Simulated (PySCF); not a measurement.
Cr(II): octahedral complexes compared

All values are computed with PySCF: state-averaged CASSCF of the d shell with SC-NEVPT2, spin-free X2C, triple-zeta basis on the metal and double-zeta on the ligands, mean-field spin-orbit coupling; DFT geometries.

```json
{"complex": "[Cr(CNH)6]2+", "point group": "C2h", "M–L / Å": "2.00–2.03", "L–M–L / ° (cis)": "86–94", "solvent": "water"}
{"complex": "[Cr(CN)6]4-", "point group": "D2h", "M–L / Å": "2.05–2.08", "L–M–L / ° (cis)": "87–93", "solvent": "water"}
{"complex": "[Cr(H2O)6]2+", "point group": "C1", "M–L / Å": "2.06–2.31", "L–M–L / ° (cis)": "89–90", "solvent": "water"}
{"complex": "[Cr(NH3)6]2+", "point group": "Ci", "M–L / Å": "2.16–2.47", "L–M–L / ° (cis)": "89–91", "solvent": "water"}
{"complex": "[Cr(NCH)6]2+", "point group": "C1", "M–L / Å": "2.08–2.39", "L–M–L / ° (cis)": "90", "solvent": "water"}
```

Task: What are the ground states and moments?

Result: 
```csv
complex,shell,ground state (NEVPT2),total orbital splitting (CASSCF fit) / cm⁻¹,μeff(300 K) / μB
[Cr(CNH)6]2+,d4,3Bg (from 3T1g),27849,3.12
[Cr(CN)6]4-,d4,3B3g (from 3T1g),23834,3.37
[Cr(H2O)6]2+,d4,5Eg-like,13425,4.88
[Cr(NH3)6]2+,d4,5Ag (from 5Eg),15350,4.88
[Cr(NCH)6]2+,d4,5Eg-like,15465,4.88
```

In [Cr(CNH)6]2+, [Cr(CN)6]4-, [Cr(H2O)6]2+, [Cr(NH3)6]2+, [Cr(NCH)6]2+ the symmetry is lower than cubic, so the total splitting isn't 10Dq alone: it holds the effect of the lower symmetry too.

In [Cr(CNH)6]2+, [Cr(CN)6]4- the metal orbitals mix much with the ligands', for which an active space of the metal shell alone is small.

Run times: 5 timed runs behind this (inputs of 13 to 25 atoms) took 29 to 60 s of wall time each (median 33 s), on one thread of various Arm Neoverse and Intel Xeon processors. The hosts were shared with other jobs, which can slow a run.
